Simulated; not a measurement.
Reaction (atomization): `[CH3][AlH-]([CH3])[OH+][SiH3]` → Al• + 2 C• + 11 H• + O• + Si•

Computed with an electronic-structure code on PBE0-D4/def2-TZVP structures; ΔE is electronic, products minus reactants. CBS: MP2 limit from def2 TZ/QZ plus the TZ coupled-cluster correction, frozen cores. This one scheme is used for every species, atoms too. For atomizations the MP2-based limit and the directly extrapolated one differ by several kJ/mol either way, and by 10 to 25 for some Ge, Se and Sn compounds, so smaller differences from it don't rank the levels. DFT in def2-TZVPP. B3LYP here is the variant with VWN-RPA as its local correlation; programs differ in this. HSE06 is defined as in plane-wave codes. Open shells (•) are unrestricted, without spin–orbit coupling. Spin–orbit coupling would lower the free atoms: a little for Al, C, O, Si. One conformer a species, not always the lowest.

| level | ΔE (kJ/mol) | difference from CCSD(T)/CBS |
| --- | --- | --- |
| LDA (SPW92) | 6074.6 | 603.0 |
| PBE-D4 | 5447.8 | -23.8 |
| revPBE-D4 | 5348.2 | -123.4 |
| BLYP-D4 | 5403.0 | -68.6 |
| r2SCAN-D4 | 5459.6 | -12.0 |
| B97M-V | 5477.9 | 6.3 |
| PBE0-D4 | 5408.6 | -63.0 |
| B3LYP-D4 | 5450.0 | -21.6 |
| r2SCANh-D4 | 5439.9 | -31.7 |
| r2SCAN0-D4 | 5412.1 | -59.5 |
| BHLYP-D4 | 5359.6 | -112.0 |
| CAM-B3LYP-D4 | 5479.4 | 7.8 |
| ωB97X-V | 5467.9 | -3.7 |
| ωB97M-V | 5470.1 | -1.5 |
| B2PLYP | 5390.8 | -80.8 |
| PBE-QIDH | 5398.6 | -73.0 |
| PBE | 5416.6 | -55.0 |
| revPBE | 5258.9 | -212.7 |
| BLYP | 5336.4 | -135.2 |
| r2SCAN | 5451.2 | -20.4 |
| PBE0 | 5381.8 | -89.8 |
| B3LYP | 5400.3 | -71.3 |
| r2SCANh | 5431.0 | -40.6 |
| r2SCAN0 | 5402.3 | -69.3 |
| HSE06 | 5385.7 | -85.9 |
| CAM-B3LYP | 5452.0 | -19.6 |
| LC-ωPBE | 5408.1 | -63.5 |
| HF/def2-SVP | 4142.3 | -1329.3 |
| MP2/def2-SVP | 5171.4 | -300.2 |
| CCSD/def2-SVP | 5138.3 | -333.3 |
| CCSD(T)/def2-SVP | 5172.4 | -299.2 |
| HF/def2-TZVPP | 4132.2 | -1339.4 |
| MP2/def2-TZVPP | 5359.5 | -112.1 |
| SCS-MP2/def2-TZVPP | 5378.2 | -93.4 |
| CCSD/def2-TZVPP | 5292.6 | -179.0 |
| CCSD(T)/def2-TZVPP | 5344.8 | -126.8 |
| MP2/def2-QZVPP | 5435.2 | -36.4 |
| SCS-MP2/def2-QZVPP | 5463.5 | -8.1 |
| MP2/CBS(def2) | 5486.3 | 14.7 |
| CCSD/CBS(def2) | 5419.4 | -52.2 |
| CCSD(T)/CBS | 5471.6 | 0 |

Largest T1 diagnostic among the species: 0.018.

From r2SCAN to r2SCAN0 (25 % exact exchange), in def2-TZVPP and without D4, ΔE moves by −48.9 kJ/mol: exact exchange takes away binding that semilocal exchange gives to molecules. Leaving LDA and LC-ωPBE aside and taking each functional with its dispersion term where it has one, the values spread over 131.3 kJ/mol, from revPBE-D4 to CAM-B3LYP-D4. LDA lies +658.1 kJ/mol from PBE without D4, its usual overbinding. In def2-TZVPP, CCSD(T) changes the Hartree–Fock value by +1212.6 kJ/mol (the triples alone add +52.3 kJ/mol) and MP2 changes it by +1227.2 kJ/mol; breaking electron pairs costs correlation energy, which Hartree–Fock lacks.

Wall times of runs on species here (16 atoms): BLYP-D4/def2-TZVPP single point, 3.3 s; BHLYP-D4/def2-TZVPP single point, 5.5 s; r2SCAN-D4/def2-TZVPP single point, 7 s; CCSD(T)/def2-SVP single point, 13 s; wB97M-V/def2-TZVPP single point, 19 s; CCSD(T)/def2-TZVPP single point, 22 min. They ran on 4 threads of Arm Neoverse V2. The hosts were shared, so the times are rough. The program was a development build.
